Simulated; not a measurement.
Removal energies from the nobelium ion No10+, [Hg] 5f7 6p5, by Delta-SCF beside the eigenvalue of the level emptied. Method: scalar-relativistic Kohn-Sham, LDA (Slater exchange, Perdew-Wang correlation), spin-polarised, spherical densities, finite nucleus; Fermi nuclear charge, rms radius of each element as measured or else 0.836 A^(1/3) + 0.57 fm; computed with a radial shooting solver on a logarithmic mesh with Libxc functionals. Open shells are filled with parallel spins first.

removed from         final configuration  Delta-SCF (eV)  -eigenvalue (eV)
6p                          [Hg] 5f7 6p4          179.38            171.20
5f                          [Hg] 5f6 6p5          190.72            178.94
6s            [Xe] 4f14 5d10 5f7 6s1 6p5          230.39            221.01
5d             [Xe] 4f14 5d9 5f7 6s2 6p5          335.96            323.13

Timing: 5 timed runs behind this took 0.23 to 0.24 s of wall time each (median 0.24 s), on one thread (processor not recorded).
